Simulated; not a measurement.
Ideal-gas functions of C2H3NSSi, SMILES `N#C[SiH]1CS1` at 500 K and 1 bar, from a frequency run at PBE0-D4/def2-TZVP.

Molar mass 101.21 g/mol, point group C1 (symmetry number 1), electronic degeneracy 1, moments of inertia 64.105, 265.02, 281.072 u Å². Harmonic wavenumbers (cm⁻¹, unscaled): 123, 142, 346, 352, 518, 572, 598, 628, 759, 808, 862, 960, 1012, 1419, 2300, 2330, 3129, 3217.

Use S(trans) = R[1.5 ln M + 2.5 ln T − 1.1517]; rotational temperatures θ = 24.2544 K / I; S(rot) = R[ln(√π/σ · √(T³/θAθBθC)) + 1.5]; for each mode x = 1.438777 ν̃/T, S = R[x/(eˣ − 1) − ln(1 − e⁻ˣ)] and H = RT x/(eˣ − 1); 1 cm⁻¹ = 0.0119627 kJ/mol; R = 8.31446 J/(mol·K).

**Question.** By hand: the entropy, in J/(mol·K).

**Answer.** Translation 177.2. Rotation: θ = 0.3784, 0.0915, 0.0863 K, giving 118.9. Vibration, mode by mode: 16.99, 15.81, 8.69, 8.55, 5.72, 5.05, 4.76, 4.44, 3.30, 2.95, 2.61, 2.09, 1.86, 0.72, 0.08, 0.08, 0.01, 0.01, in all 83.7. Electronic 0.0. Sum 379.8 J/(mol·K).

**Question.** By hand: H − E and G − E in kJ/mol, counted from the electronic energy.

**Answer.** Zero-point energy ½ × 20075 × 0.0119627 = 120.1; thermal vibration 23.1; translation, rotation and pV give 4 RT = 16.6. H − E = 159.8 kJ/mol, and G − E = 159.8 − 500 × 379.8/1000 = -30.1 kJ/mol.

Vibration gives 22 % of the entropy, 32.8 J/(mol·K) of it from the modes under 150 cm⁻¹: soft modes count most, and the harmonic formula is weakest for them. The sum counts one conformer and one mirror image; others add a mixing term.

Wall times of runs on this molecule (8 atoms): PBE0-D4/def2-TZVP relaxation, 41 s; PBE0-D4/def2-TZVP vibrational analysis, 3 min. They ran on 2 threads of Arm Neoverse V1. The hosts were shared, and the program was a development build.
